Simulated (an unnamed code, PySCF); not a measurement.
System: C₂H₃F₃, charge 0, singlet. C2H3F3 (SMILES CC(F)(F)F).
B3LYP-D3(BJ)/def2-TZVP minimum from the unnamed code:
```
C
F 1 1.3504
F 1 1.3504 2 107.01
F 1 1.3504 2 107.01 3 114.42
C 1 1.5015 2 111.83 3 -122.79
H 5 1.0883 1 109.29 2 -60.00
H 5 1.0883 6 109.65 1 119.77
H 5 1.0883 6 109.65 7 120.45
```
Charge 0, spin multiplicity 1.

Total energies in hartree (unnamed code). UHF or UKS for unpaired electrons; spin-orbit terms are left out. Correlated methods leave the cores frozen. No relativity. Where a partner has so few electrons that a lower coupled-cluster level is exact, that level stands in.

```tsv
species	HF/cc-pVTZ	CCSD(T)/cc-pVTZ	HF/cc-pVQZ	CCSD(T)/cc-pVQZ	CCSD(T)/cc-pVDZ	CCSDT(Q)/cc-pVDZ
1: C2H3F3 (1,1,1-trifluoroethane, SMILES CC(F)(F)F)	-375.96585	-377.10338	-375.99527	-377.22275	-376.71628	-376.71870
2: C (triplet)	-37.69157	-37.78076	-37.69331	-37.78654	-37.76038	-37.76071
3: F (doublet)	-99.40552	-99.62036	-99.41377	-99.65026	-99.52757	-99.52776
4: H (doublet)	-0.49981	-0.49981	-0.49995	-0.49995	-0.49928	-0.49928
```

Question: Work out the enthalpy of formation at 298 K (by atomisation, with rigid-rotor harmonic-oscillator terms from PySCF's Hessian at B3LYP-D3(BJ)/def2-TZVP and the atoms' measured values of the G2/97 table; no spin-orbit terms) in kJ/mol: take Hartree-Fock from cc-pVQZ, extrapolate the CCSD(T) correlation energy as X^-3 (X = 3, 4), and add CCSDT(Q) - CCSD(T) in cc-pVDZ. The further terms named in the bracket sum to +0.92412 hartree. 1 hartree = 2625.5 kJ/mol.

Answer: 
Species 1: correlation (64·(-1.22748) - 27·(-1.13753))/37 = -1.29312; step -0.00242; E1 = -375.99527 + (-1.29312) + (-0.00242) = -377.29081
Species 2: correlation (64·(-0.09323) - 27·(-0.08919))/37 = -0.09618; step -0.00033; E2 = -37.69331 + (-0.09618) + (-0.00033) = -37.78982
Species 3: correlation (64·(-0.23649) - 27·(-0.21484))/37 = -0.25229; step -0.00019; E3 = -99.41377 + (-0.25229) + (-0.00019) = -99.66625
Species 4: correlation (64·(0.00000) - 27·(0.00000))/37 = 0.00000; step +0.00000; E4 = -0.49995 + (0.00000) + (+0.00000) = -0.49995
+1·E1 -2·E2 -3·E3 -3·E4 +0.92412 = -0.28845 hartree = -757.3 kJ/mol. Measured: -178.0 kcal/mol, -744.6 kJ/mol (CRC Handbook, as tabulated in the package chemicals); atomic spin-orbit terms, which the calculations lack, would raise the computed values. The composite differs from it by -12.7 kJ/mol; core, relativistic and spin-orbit terms are not in it. Part of the gap may also come from a fault of the table, which was not checked at its source; another conformer can't explain it, as the molecule has only the staggered one used here.
